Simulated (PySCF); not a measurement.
A geometry optimisation on `CCC[C@H]1CCC2(CC2)C1`.

Computed with PBE0-D3(BJ)/def2-SVP geometry optimisation, gas phase (PySCF 2.14.0). Start geometry: GFN2-xTB. The input is one job of a driver script: a line of settings, then coordinates in Å.

Command:
```bash
OMP_NUM_THREADS=1 python probes_run.py task.json out
```

Input:
```
{"job": {"xc": "PBE0", "basis": "def2-SVP", "d3": "d3bj", "grid": 1, "kind": "geom"}, "charge": 0, "multiplicity": 1}
C      3.839600     0.489183     1.333642
C      2.458069     0.816790     0.779825
C      1.761464    -0.426540     0.229816
C      0.400931    -0.121264    -0.389678
C     -0.281170    -1.359945    -0.977847
C     -1.733940    -0.924356    -1.159278
C     -1.989799     0.034319    -0.003481
C     -3.200875    -0.113726     0.866994
C     -3.097558     1.039908    -0.087559
C     -0.642639     0.399747     0.606299
H      4.318800     1.383892     1.724714
H      3.764567    -0.239385     2.138265
H      4.474754     0.072543     0.554604
H      2.552361     1.558644    -0.016616
H      1.847834     1.256036     1.571029
H      2.398877    -0.884301    -0.531773
H      1.636972    -1.155555     1.034789
H      0.531661     0.619051    -1.186185
H     -0.223448    -2.178809    -0.258492
H      0.177481    -1.687323    -1.910117
H     -2.424113    -1.768161    -1.153277
H     -1.849903    -0.400291    -2.111126
H     -3.102838     0.089860     1.923397
H     -3.906945    -0.899270     0.640572
H     -3.730531     1.033809    -0.962940
H     -2.931994     2.025928     0.321123
H     -0.515601    -0.106280     1.566772
H     -0.552914     1.472853     0.774189
```

Problem. Estimate the output.

Solution. 
```
step   0  E = -391.15462032  max force = 0.018243
step   1  E = -391.15717748  max force = 0.003143
step   2  E = -391.15721894  max force = 0.000532
step   3  E = -391.15722093  max force = 0.000134
optimisation converged
```

Energies in Eh; «max force» is the largest Cartesian gradient component in Eh/bohr.

Problem. How much energy does the optimisation release, in kcal/mol?

Solution. E(step 0) − E(last step) = 0.002601 Eh, which is 1.6 kcal/mol.

Problem. Give the first gradient maximum in eV/Å.

Solution. With 1 Eh/bohr = 51.422 eV/Å, 0.938 eV/Å.

Summary of the converged run: final energy -391.15722 Eh after 3 steps; dipole 0.24 D.

The run took about 5 min of CPU time (one thread, shared machine).
Labels such as C1 count atoms from 1, the log's own numbers from 0.
